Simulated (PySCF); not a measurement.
In(H)2(NEt2), SMILES C(C)[N]([InH2])CC (GFN2-xTB optimised geometry):

```
18

In    -1.461     0.002     0.000
H     -2.221    -1.487    -0.405
H     -2.355     1.476     0.000
N      0.586     0.002     0.000
C      1.272     1.186     0.464
C      0.931     1.624     1.894
C      1.221    -1.275     0.211
C      1.290    -1.762     1.662
H      2.355     1.033     0.375
H      0.992     2.009    -0.210
H      1.430     2.563     2.127
H     -0.152     1.769     1.974
H      1.236     0.878     2.624
H      0.637    -2.009    -0.366
H      2.236    -1.252    -0.209
H      0.293    -1.701     2.113
H      1.626    -2.796     1.691
H      1.981    -1.162     2.248
```

Method: PySCF 2.14.0 with CAM-B3LYP/def2-SVP, def2 effective core potentials past Kr.

Question: What are the frontier orbital energies and the dipole moment?

Answer: HOMO-2 -9.41 eV, HOMO-1 -9.33 eV, HOMO -7.21 eV, LUMO -0.44 eV, LUMO+1 1.52 eV; dipole moment 1.08 D.
